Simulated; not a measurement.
trans-PdBr2(PMe3)2 (C₆H₁₈Br₂P₂Pd), relaxed as a triplet with UKS PBE-D4/def2-SVP, starting from the PBE-D4/def2-SVP geometry of the neutral singlet. Force threshold 0.03 eV/Å.

In the def2 sets Pd takes a core potential; there is no spin–orbit coupling. The name describes the singlet; other states may take another shape. At PBE-D4/def2-SVP a singlet of charge 0 lies 1.66 eV below the triplet, each at its own geometry.

Start:

Cartesian coordinates in Å:
```
Pd -0.0030 0.0015 -0.0045
Br 0.2192 -2.2022 -1.0990
P 1.8646 0.8632 -1.0916
C 3.1864 1.3817 0.0748
C 2.7405 -0.2142 -2.2945
C 1.4868 2.3784 -2.0604
H 4.0358 1.8487 -0.4655
H 3.5443 0.4930 0.6312
H 2.7463 2.0976 0.7964
H 3.0814 -1.1340 -1.7819
H 2.0360 -0.5214 -3.0911
H 3.6054 0.3240 -2.7345
H 0.7637 2.1236 -2.8601
H 1.0158 3.1140 -1.3793
H 2.4073 2.8017 -2.5129
Br -0.1955 2.1952 1.1156
P -1.8689 -0.8611 1.0859
C -2.8011 0.2459 2.2175
C -3.1549 -1.4757 -0.0740
C -1.4624 -2.3148 2.1337
H -3.6605 -0.2957 2.6640
H -3.1573 1.1293 1.6537
H -2.1234 0.6122 3.0122
H -3.5285 -0.6272 -0.6806
H -2.6829 -2.2136 -0.7518
H -3.9995 -1.9384 0.4774
H -0.9568 -3.0665 1.4963
H -0.7622 -1.9985 2.9318
H -2.3766 -2.7466 2.5911
```

**Question.** Estimate the energy that the relaxation releases and the steps that it takes.

**Answer.** 0.61 eV, in 23 steps; 5.7 min on 6 threads of Intel Xeon on a shared host. The force fell under the threshold at step 4, but the optimiser went on and released 0.349 eV more. No frequencies were taken in this run, so the end may be a saddle point.

**Question.** Does the start keep its bonding and symmetry?

**Answer.** By distances, no bond broke or formed. The bond that changes most is Pd1–Br2, from 2.47 to 2.57 Å (atoms count from 1). Point group C2 at the start, C2v at the end, both within 0.05 Å; within 0.015 Å the end is C2.

**Question.** Predict the relaxed structure.

**Answer.** 
Cartesian coordinates in Å:
```
Pd -0.0213 0.0117 -0.0274
Br 1.1201 -2.2920 -0.0011
P 1.8124 0.9648 -1.1878
C 3.3653 0.7130 -0.2406
C 2.1908 0.2557 -2.8454
C 1.7548 2.7866 -1.4569
H 4.2379 1.1529 -0.7650
H 3.5089 -0.3767 -0.0988
H 3.2384 1.1795 0.7566
H 2.2894 -0.8424 -2.7285
H 1.3514 0.4607 -3.5394
H 3.1287 0.6742 -3.2654
H 0.9070 3.0381 -2.1248
H 1.5821 3.2690 -0.4739
H 2.6989 3.1659 -1.8998
Br 0.4880 1.4185 2.0634
P -1.9715 -0.8783 0.9835
C -3.2772 0.3339 1.4524
C -2.8609 -2.1862 0.0385
C -1.5482 -1.6991 2.5706
H -4.0978 -0.1484 2.0226
H -3.6904 0.8086 0.5402
H -2.8011 1.1200 2.0724
H -3.2659 -1.7579 -0.8999
H -2.1261 -2.9736 -0.2237
H -3.6890 -2.6284 0.6302
H -0.8097 -2.4974 2.3577
H -1.0679 -0.9479 3.2290
H -2.4471 -2.1248 3.0613
```
Bond lengths: 6 × C–P 1.84 Å; 2 × P–Pd 2.37 Å; 2 × Br–Pd 2.57 Å; 18 × C–H 1.11 Å.
